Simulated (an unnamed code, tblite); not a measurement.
Forces on closo-1,6-C2B4 (C₂H₆B₄) at its PBE0-D4/def2-SVP geometry. Charge 0, multiplicity 1.

The xTB rows come from tblite.

GFN1-xTB (tblite), largest force 1.78 eV/Å:

```xyz
12
positions Å, forces eV/Å
B    -0.527    0.192   -1.070   -0.664    0.244   -1.353
B     1.042    0.429   -0.435    1.319    0.542   -0.550
B    -1.042   -0.429    0.435   -1.316   -0.542    0.549
B     0.526   -0.193    1.071    0.666   -0.242    1.353
C     0.279   -0.996   -0.316    0.458   -1.643   -0.521
C    -0.278    0.996    0.316   -0.461    1.641    0.521
H     0.559   -1.998   -0.634   -0.082    0.295    0.093
H    -1.045    0.382   -2.127    0.260   -0.096    0.531
H     2.070    0.853   -0.864   -0.517   -0.213    0.215
H    -0.558    1.998    0.634    0.083   -0.295   -0.094
H    -2.071   -0.853    0.864    0.517    0.213   -0.216
H     1.045   -0.382    2.126   -0.262    0.095   -0.530
```

GFN2-xTB (tblite), largest force 0.90 eV/Å:

```
B -0.181 0.068 -0.373
B 0.364 0.149 -0.151
B -0.361 -0.149 0.151
B 0.185 -0.065 0.372
C 0.229 -0.830 -0.262
C -0.235 0.827 0.264
H -0.069 0.249 0.079
H 0.298 -0.110 0.608
H -0.592 -0.243 0.246
H 0.070 -0.248 -0.079
H 0.592 0.243 -0.247
H -0.300 0.109 -0.607
```

PBE-D4/def2-TZVP (unnamed code), largest force 0.32 eV/Å:

```
B -0.124 0.050 -0.262
B 0.256 0.104 -0.105
B -0.253 -0.104 0.106
B 0.134 -0.044 0.259
C 0.078 -0.301 -0.094
C -0.090 0.296 0.096
H -0.022 0.080 0.025
H 0.065 -0.024 0.134
H -0.130 -0.053 0.054
H 0.023 -0.079 -0.025
H 0.130 0.053 -0.054
H -0.067 0.024 -0.133
```

Wall-clock times with 12 atoms in the input: PBE-D4/def2-TZVP single point in the unnamed code, 2.1 s on 4 threads, on Arm Neoverse V2. Each time covers all that its run computed. The hosts were shared, so the times are rough. The unnamed code was a development build.
